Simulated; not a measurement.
**Energy profile**

The step: CH₆OSi ([CH3][O][SiH3]) + AsH₃ → CH₇AsOSi ([CH3][O][SiH2][AsH2]) + H₂; bonds formed: Si1–As8, H2–H7; bonds broken: Si1–H2, H7–As8 (atoms numbered as in the saddle structure below).

| atom | x (Å) | y (Å) | z (Å) |
| --- | --- | --- | --- |
| Si1 | 0.6965 | -0.3725 | 1.0176 |
| H2 | 2.0973 | -0.7668 | 0.0275 |
| O3 | -0.5581 | 0.6681 | 1.2778 |
| C4 | -1.7512 | 0.7096 | 0.5520 |
| H5 | 0.2884 | -1.7953 | 1.1771 |
| H6 | 1.5920 | 0.0889 | 2.1125 |
| H7 | 1.9885 | -1.1398 | -0.9622 |
| As8 | 0.6042 | -0.3800 | -1.6233 |
| H9 | -2.3181 | -0.2242 | 0.6407 |
| H10 | -2.3597 | 1.5304 | 0.9363 |
| H11 | -1.5619 | 0.8906 | -0.5177 |
| H12 | 1.4780 | 0.8539 | -1.7254 |
| H13 | -0.1960 | -0.0629 | -2.9129 |

Electronic energies by CCSD(T) at an estimated basis limit (MP2 extrapolated from triple and quadruple zeta, plus CCSD(T) − MP2 in triple zeta), on PBE0-D4/def2-TZVP structures; CH$_{9}$AsOSi, singlet; no counterpoise correction. Program: an electronic-structure code. Basis: def2-TZVPP and def2-QZVPP. Cores are frozen in the correlated methods. Filled d shells of the heavier atoms are correlated. The def2 sets are not built for correlating such inner shells, so the correlated values are less sure here. Extrapolation: Hartree–Fock as exp(−7.88 √X), correlation as X^−2.97.

Give the profile in kcal/mol, counted from the separated reactants. (Judge from chemistry; the value comes from the calculation.)

By the calculation:
| point | kcal/mol |
| --- | --- |
| separated: CH$_{6}$OSi (linked as [CH3][O][SiH3]; Si1, H2, O3, C4, H5, H6, H9, H10, H11; singlet) + AsH$_{3}$ (H7, As8, H12, H13; singlet) | 0.00 |
| start structure | -1.75 |
| saddle | 56.42 |
| end structure | -4.16 |
| separated: CH$_{7}$AsOSi (linked as [CH3][O][SiH2][AsH2]; Si1, O3, C4, H5, H6, As8, H9, H10, H11, H12, H13; singlet) + H$_{2}$ (H2, H7; singlet) | -3.52 |

T1 diagnostic: at most 0.013.

For scale, one of the runs: CCSD(T)/def2-TZVPP, 278 basis functions, launched by `dft run in.yaml --threads 8 --pin off --events-out ev --progress --plain --max-ram 19148MiB`. The run took 3.4 min on 8 CPU threads of an Arm Neoverse V2 (shared host), with 7.8 GiB of host memory at its peak.
